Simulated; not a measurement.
Start from `O=CO[SiH2]F` and change one atom or group to get `C[SiH2]O[SiH2]F`.

PBE0-D4/def2-TZVP geometries, multiplicity 1. Each molecule was computed in one conformer, which needn't be the lowest.

```csv
property,`O=CO[SiH2]F`
HOMO energy (PBE0/def2-TZVPP) / eV,-8.79
HOMO energy (B3LYP/def2-TZVPP) / eV,-8.54
HOMO–LUMO gap (B3LYP/def2-TZVPP) / eV,7.55
zero-point energy (PBE0-D4/def2-TZVP) / kJ/mol,117.5
HOMO energy (PBE/def2-TZVPP) / eV,-7.11
size of the dipole moment (ωB97M-V/def2-TZVPP) / D,2.27
```

What does the change do to each property? (An estimate is asked.)

The program gave:
```csv
property,`C[SiH2]O[SiH2]F`,shift
HOMO energy (PBE0/def2-TZVPP) / eV,-8.76,0.03
HOMO energy (B3LYP/def2-TZVPP) / eV,-8.57,-0.03
HOMO–LUMO gap (B3LYP/def2-TZVPP) / eV,8.75,1.20
zero-point energy (PBE0-D4/def2-TZVP) / kJ/mol,208.2,90.7
HOMO energy (PBE/def2-TZVPP) / eV,-7.35,-0.24
size of the dipole moment (ωB97M-V/def2-TZVPP) / D,0.85,-1.42
```

The zero-point energy changes by 90.7 kJ/mol with +12 modes. Dipoles are sizes alone; their direction can turn.

B3LYP here is the variant with VWN-RPA as its local correlation; programs differ in this.

Wall-clock times of runs on species here (8 to 12 atoms): PBE0-D4/def2-TZVPP single point (2 runs), 2.6 to 6 s each; PBE0-D4/def2-TZVP vibrational analysis (2 runs), 1.7 to 4.7 min each. They ran on 2 to 4 threads of Arm Neoverse N1 or Arm Neoverse V2. The hosts were shared, so the times are rough. The program was a development build.
